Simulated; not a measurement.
**A basis-limit estimate, worked out**

An elementary step of C$_{2}$H$_{7}$AlCl$_{2}$, closed shell (CH₃AlCl₂ ([CH3][Al]([Cl])[Cl]) + CH₄ → C₂H₆AlCl ([CH3][Al]([CH3])[Cl]) + HCl (still joined by a long Al–Cl bond); bonds formed: Al1–C6, Cl2–H5; bonds broken: H5–C6; bonds weakened to dative contacts: Al1–Cl2). “Start” is the structure reached by relaxing down from the saddle towards the reactants; PBE0-D4/def2-TZVP structures. The saddle:

```xyz
12
angstrom
Al 0.5599 -0.0871 0.3335
Cl -0.5976 1.4196 1.9072
C 1.1426 0.9825 -1.1714
Cl 1.9483 -1.1521 1.5159
H -1.1230 0.2723 1.2783
C -1.2215 -1.0414 0.2215
H 1.5149 0.3463 -1.9802
H 1.9585 1.6499 -0.8817
H 0.3309 1.5943 -1.5733
H -1.9139 -0.6173 -0.5093
H -1.7939 -1.4082 1.0800
H -0.8052 -1.9592 -0.2206
```

Basis: def2-TZVPP and def2-QZVPP; cores frozen in the correlated methods.

Energies in eV:

| quantity | saddle | start |
| --- | --- | --- |
| Hartree–Fock, triple zeta (X = 3) | -33765.62435 | -33768.17381 |
| Hartree–Fock, quadruple zeta (X = 4) | -33766.61710 | -33769.17064 |
| MP2 correlation, X = 3 | -23.20265 | -22.59835 |
| MP2 correlation, X = 4 | -25.08984 | -24.49144 |
| CCSD(T) correlation, X = 3 | -25.96125 | -25.39298 |

**Question.** Work out the barrier at the basis limit: extrapolate Hartree–Fock as E(X) = E∞ + A exp(−7.88 √X) and the MP2 correlation as E(X) = E∞ + B X^−2.97 (the exponents that Neese and Valeev fitted for def2-TZVPP and QZVPP), then add CCSD(T) − MP2 in triple zeta.

**Answer.** Each step is linear, so take the differences first (saddle − start): Hartree–Fock 2.54946 (X = 3) and 2.55354 (X = 4); MP2 correlation -0.60430 and -0.59840; CCSD(T) correlation -0.56827.
Two points give E∞ = E(4) + w [E(4) − E(3)], with w = 1/(exp(7.88 (2 − √3)) − 1) = 0.1377 for Hartree–Fock and w = 1/((4/3)^2.97 − 1) = 0.7407 for the correlation.
Hartree–Fock: 2.55354 + 0.1377 × 0.00408 = 2.5541 eV.
MP2 correlation: -0.59840 + 0.7407 × 0.00590 = -0.5940 eV.
CCSD(T) − MP2: -0.56827 − (-0.60430) = 0.0360 eV.
Sum: 2.5541 + (-0.5940) + 0.0360 = 1.9961 eV, or 46.03 kcal/mol. Plain CCSD(T) in triple zeta gives 1.9812 eV, so the larger basis shifts the result by 0.0149 eV.

T1 diagnostic: at most 0.009.

Labels in which every atom is bracketed show which atoms are joined, not bond orders.

For scale, one of the runs: CCSD(T)/def2-TZVPP, 286 basis functions, launched by `dft run in.yaml --threads 8 --pin off --events-out ev --progress --plain --max-ram 19148MiB`. Hardware: 8 CPU threads of an Intel Xeon Platinum 8488C, shared host. Wall time 71 s; peak host memory 8.1 GiB.
